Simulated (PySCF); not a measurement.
**Static response to an electric field**

CoCp(C2F4)2, C9H5CoF8 (singlet state).
Structure used (PBE0-D3(BJ)/def2-SVP), in Å, numbered top down from 1:
```xyz
23
C9H5CoF8 angstrom
Co     0.0068   -0.0114   -0.0555
C      1.1046   -0.1830    1.7047
C      0.0250   -1.1198    1.7174
C     -1.1714   -0.3768    1.6247
C     -0.8307    1.0158    1.5700
C      0.5732    1.1314    1.6357
H      2.1608   -0.4337    1.7391
H      0.1151   -2.2035    1.7574
H     -2.1789   -0.7820    1.5624
H     -1.5401    1.8340    1.4744
H      1.1500    2.0515    1.5722
C      1.4044    0.5635   -1.2689
F      2.3331    1.3677   -0.7351
F      1.1196    0.9605   -2.5030
C      1.5168   -0.8437   -1.0351
F      2.5335   -1.2940   -0.2904
F      1.3253   -1.6998   -2.0244
C     -1.2913   -0.6924   -1.3523
F     -2.1789   -1.5620   -0.8607
F     -0.9351   -1.0615   -2.5734
C     -1.4986    0.6998   -1.1284
F     -2.6022    1.0557   -0.4560
F     -1.2839    1.5734   -2.0969
```

Level: B3LYP/def2-SVPD (PySCF), static field, nuclei fixed, core orbitals frozen in the response. The polarisability tensor in these axes (au):

```
x   133.68  -2.60  -0.49
y    -2.60 114.22   2.38
z    -0.49   2.38 146.68
```

**Question.** Diagonalise the tensor; give its mean and Δα, where Δα² is half the sum of the squared differences of the eigenvalues.

**Answer.** Principal values 113.72, 133.97 and 146.89 au; mean 131.52 au = 19.49 Å³ = 21.69 × 10⁻⁴⁰ C²·m²/J; Δα = 28.96 au (22 % of the mean).

**Question.** What is the dipole moment, and where does it point?

**Answer.** (-0.20, 0.28, 4.36) D, 4.37 D in size, pointing from the negative to the positive side. Measured along this direction, the outermost atoms are F20 and F14 at the negative end and C6, C5, H10, H11 and 6 more at the positive end.

**Question.** Estimate the molar refractivity from the static electronic polarisability.

**Answer.** Lorentz–Lorenz: R = (4π/3)N_A α = 2.5225 cm³/(mol·Å³) × 19.49 Å³ = 49.2 cm³/mol, in the limit of long wavelengths.

**Question.** Refractivity n − 1 of an ideal gas of it at 298.15 K and 1 atm, from the electronic α?

**Answer.** N = p/kT = 2.4615 × 10¹⁹ cm⁻³, so n − 1 = 2π × N × 19.49 × 10⁻²⁴ cm³ = 3014 × 10⁻⁶ at long wavelengths, for an ideal gas.

**Question.** Rayleigh depolarisation ratio (linearly polarised light, static tensor)?

**Answer.** ρ = 3Δα²/(45ᾱ² + 4Δα²) = 2516.2/(778424 + 3354.9) = 0.00322.

Geometry: PBE0-D3(BJ)/def2-SVP; no solvent, vibrations or thermal averaging.

The run behind these numbers computed excited states as well. Time: 3.4 min wall, 7.5 min CPU (grids of density and orbitals included); peak memory 3.6 GiB. Hardware: 2 threads of an AMD EPYC 9R45, shared host with 96 logical CPUs at a one-minute load of 51.
